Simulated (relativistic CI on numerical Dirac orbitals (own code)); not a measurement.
**Calculated levels, Pa LXII**

Calculated at this level of theory: Dirac-Coulomb-Breit CI, separate exchange-only KLI orbitals for each configuration, a model potential for QED, unscaled Slater integrals (own radial code, finite nucleus).

Configuration list (outside the closed core [Ar]): 3d¹⁰4s², 3d¹⁰4s4p, 3d¹⁰4p², 3d¹⁰4s4d, 3d¹⁰4s4f, 3d¹⁰4d², 3d¹⁰4p4d, 3d¹⁰4f², 3d¹⁰4p4f, 3d¹⁰4d4f, 3d¹⁰4s5s, 3d¹⁰4s5p, 3d¹⁰4s5d, 3d¹⁰4s5f, 3d¹⁰4s5g, 3d¹⁰4s6s, 3d¹⁰4s6p, 3d¹⁰4s6d, 3d¹⁰4s6f, 3d⁹4s²4p, 3d¹⁰4s7s, 3d⁹4s²4d, 3d⁹4s²4f, 3d⁹4s²5s, 3d⁹4s²5p, 3d⁹4s²5d. Double excitations out of closed p, d and f shells are left out; levels of such configurations are missing from the list, as are those of other unlisted configurations, and high levels can miss mixing partners. These lack a partner that the ground configuration has and come out too high: 3d⁹4s²4p, 3d⁹4s²4d, 3d⁹4s²4f, 3d⁹4s²5s, 3d⁹4s²5p.

| No. | Configuration | Term | J | E (eV) | % | Landé g | Lifetime (s) |
| --- | --- | --- | --- | --- | --- | --- | --- |
| 1 | 3d¹⁰4s² | ¹S | 0 | 0.00 | 100 |  |  |
| 2 | 3d¹⁰4s4p | ³P° | 0 | 127.83 | 100 |  |  |
| 3 | 3d¹⁰4s4p | ³P° | 1 | 138.53 | 71 | 1.344 | 2.64e-11 |
| 4 | 3d¹⁰4p² | ³P | 0 | 291.33 | 68 |  | 4.65e-12 |
| 5 | 3d¹⁰4s4p | ³P° | 2 | 429.62 | 100 | 1.491 | 7.37e-09 |
| 6 | 3d¹⁰4s4p | ¹P° | 1 | 452.62 | 71 | 1.136 | 2.59e-13 |
| 7 | 3d¹⁰4p² | ³P | 1 | 583.75 | 100 | 1.493 | 3.38e-13 |
| 8 | 3d¹⁰4p² | ¹D | 2 | 585.47 | 63 | 1.153 | 5.80e-13 |
| 9 | 3d¹⁰4s4d | ³D | 1 | 649.91 | 100 | 0.491 | 2.42e-13 |
| 10 | 3d¹⁰4s4d | ³D | 2 | 656.60 | 72 | 1.118 | 1.97e-13 |
| 11 | 3d¹⁰4s4d | ³D | 3 | 711.57 | 100 | 1.325 | 1.22e-12 |
| 12 | 3d¹⁰4s4d | ¹D | 2 | 723.10 | 70 | 1.048 | 9.63e-13 |
| 13 | 3d¹⁰4p4d | ³F° | 2 | 784.31 | 75 | 0.752 | 8.15e-12 |
| 14 | 3d¹⁰4p4d | ³D° | 1 | 808.65 | 52 | 0.820 | 1.82e-13 |
| 15 | 3d¹⁰4p4d | ³P° | 2 | 859.48 | 48 | 1.278 | 1.13e-12 |
| 16 | 3d¹⁰4p4d | ³F° | 3 | 860.15 | 49 | 1.102 | 1.50e-12 |
| 17 | 3d¹⁰4p² | ³P | 2 | 889.36 | 64 | 1.313 | 1.73e-13 |
| 18 | 3d¹⁰4p² | ¹S | 0 | 900.86 | 68 |  | 1.84e-13 |
| 19 | 3d¹⁰4s4f | ³F° | 2 | 939.31 | 100 | 0.660 | 1.43e-12 |
| 20 | 3d¹⁰4s4f | ³F° | 3 | 940.32 | 71 | 1.051 | 1.93e-12 |
| 21 | 3d¹⁰4s4f | ³F° | 4 | 956.67 | 100 | 1.242 | 2.77e-12 |
| 22 | 3d¹⁰4s4f | ¹F° | 3 | 963.13 | 69 | 1.021 | 2.22e-12 |
| 23 | 3d¹⁰4p4f | ³G | 3 | 1080.39 | 73 | 0.817 | 1.36e-12 |
| 24 | 3d¹⁰4p4f | ³F | 2 | 1088.91 | 47 | 0.873 | 1.37e-12 |
| 25 | 3d¹⁰4p4d | ³D° | 2 | 1096.24 | 51 | 1.037 | 1.47e-13 |
| 26 | 3d¹⁰4p4d | ³P° | 0 | 1100.55 | 100 |  | 1.49e-13 |
| 27 | 3d¹⁰4p4d | ³P° | 1 | 1102.34 | 59 | 1.102 | 1.47e-13 |
| 28 | 3d¹⁰4p4f | ³D | 3 | 1102.95 | 53 | 1.192 | 1.96e-12 |
| 29 | 3d¹⁰4p4f | ³G | 4 | 1103.96 | 43 | 1.078 | 2.58e-12 |
| 30 | 3d¹⁰4p4d | ³F° | 3 | 1104.14 | 48 | 1.089 | 1.46e-13 |
| 31 | 3d¹⁰4p4d | ³F° | 4 | 1148.43 | 100 | 1.242 | 3.59e-13 |
| 32 | 3d¹⁰4p4d | ³P° | 2 | 1156.87 | 46 | 1.231 | 2.95e-13 |
| 33 | 3d¹⁰4p4d | ³D° | 3 | 1172.38 | 61 | 1.195 | 2.38e-13 |
| 34 | 3d¹⁰4p4d | ¹P° | 1 | 1176.76 | 65 | 1.053 | 2.69e-13 |
| 35 | 3d¹⁰4d² | ³F | 2 | 1309.56 | 71 | 0.772 | 1.25e-13 |
| 36 | 3d¹⁰4d² | ³P | 0 | 1322.45 | 67 |  | 1.27e-13 |
| 37 | 3d¹⁰4d² | ³F | 3 | 1365.59 | 83 | 1.065 | 2.39e-13 |
| 38 | 3d¹⁰4d² | ¹G | 4 | 1366.57 | 55 | 1.032 | 2.77e-13 |
| 39 | 3d¹⁰4d² | ³P | 2 | 1371.66 | 39 | 1.104 | 2.25e-13 |
| 40 | 3d¹⁰4d² | ³P | 1 | 1377.05 | 100 | 1.493 | 2.07e-13 |
| 41 | 3d¹⁰4p4f | ³F | 3 | 1384.09 | 33 | 0.981 | 2.61e-13 |
| 42 | 3d¹⁰4p4f | ³D | 2 | 1388.58 | 43 | 0.959 | 2.63e-13 |
| 43 | 3d¹⁰4p4f | ³D | 1 | 1390.40 | 100 | 0.492 | 2.80e-13 |
| 44 | 3d¹⁰4p4f | ³F | 4 | 1393.46 | 51 | 1.138 | 2.86e-13 |
| 45 | 3d¹⁰4p4f | ³G | 5 | 1401.27 | 100 | 1.192 | 3.46e-13 |

Energies count from the lowest computed level; ° marks odd parity; lifetimes are radiative, by E1, M1, E2, M2, E3 decay to levels of this space only; some are left blank where a channel outside the calculation adds to the decay or the decay crosses a small, uncertain gap.

The mean weight of the leading LS term, summed over parents, in these 45 levels is 71 %, and that of the leading jj configuration (from the same eigenvectors) 96 %, so jj coupling describes them better and the LS labels are nominal.

At this charge energies of transitions that change n are usually good to better than 1 %, and those within a shell (Δn = 0) to a few per cent.

LS names give the leading component of a level, which can be under half, so a name can repeat, a term be missing and a line seem to break the LS rules.

Time and hardware: the calculation behind this took 1.7 s on one thread of Arm Neoverse V2. The host was shared with other jobs.
